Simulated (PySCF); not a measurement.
SMILES C=CC[SiH](OC)OC (GFN2-xTB optimised geometry):

```
20

Si    -1.430    -0.842     0.000
C     -1.813    -1.928    -1.516
C     -1.400    -1.275    -2.787
C     -2.231    -0.762    -3.674
O     -2.089    -1.363     1.398
C     -1.980    -2.604     2.038
O      0.199    -0.842     0.000
C      1.055    -0.225     0.921
H     -2.038     0.480     0.000
H     -2.884    -2.129    -1.535
H     -1.294    -2.884    -1.421
H     -0.331    -1.215    -2.943
H     -3.300    -0.803    -3.537
H     -1.886    -0.281    -4.573
H     -0.936    -2.913     2.128
H     -2.414    -2.504     3.034
H     -2.527    -3.371     1.484
H      0.689    -0.343     1.943
H      2.038    -0.688     0.830
H      1.137     0.842     0.701
```

Calculation: B3LYP/def2-SVP run with PySCF.

What are the frontier orbital energies and the dipole moment?

HOMO-2 -7.97 eV, HOMO-1 -7.86 eV, HOMO -6.61 eV, LUMO 0.47 eV, LUMO+1 1.28 eV; dipole moment 1.81 D.

On the same geometry PBE/def2-SVP run with PySCF gives HOMO-2 -6.65 eV, HOMO-1 -6.52 eV, HOMO -5.67 eV, LUMO -0.36 eV, LUMO+1 0.71 eV; dipole moment 1.82 D.

Meta-Löwdin charges at B3LYP/def2-SVP: Si1 1.16, C2 -0.43, C3 -0.07, C4 -0.25, O5 -0.60, C6 -0.06, O7 -0.61, C8 -0.06, H9 -0.15, H10 0.10, H11 0.11, H12 0.10, H13 0.09, H14 0.10, H15 0.09, H16 0.10, H17 0.09, H18 0.09, H19 0.10, H20 0.09.
